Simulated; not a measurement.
Values are calculated unless marked as measured or tabulated.
Question: The tennessine ion Ts30+ is in [Hg] 5f(5/2: 6, 7/2: 1). Level of theory: Dirac Kohn-Sham, PBE, spin-unpolarised, spherical densities, finite nucleus; Fermi nuclear charge, rms radius of each element as measured or else 0.836 A^(1/3) + 0.57 fm (a radial shooting solver on a logarithmic mesh with Libxc functionals). Sub-shells are occupied by j as written (lower j first in brackets). One electron is removed from 6s1/2, 5d5/2, 5f5/2, 5f7/2 in turn, with full relaxation. Which removal costs least, and what does each cost?

Answer: 5f7/2 879.08 eV; 5f5/2 891.23 eV; 6s1/2 895.09 eV; 5d5/2 1111.0 eV. The 5f7/2 electron leaves first.

Cost: 5 timed runs behind this took 0.21 to 0.23 s of wall time each (median 0.21 s), on one thread (processor not recorded).
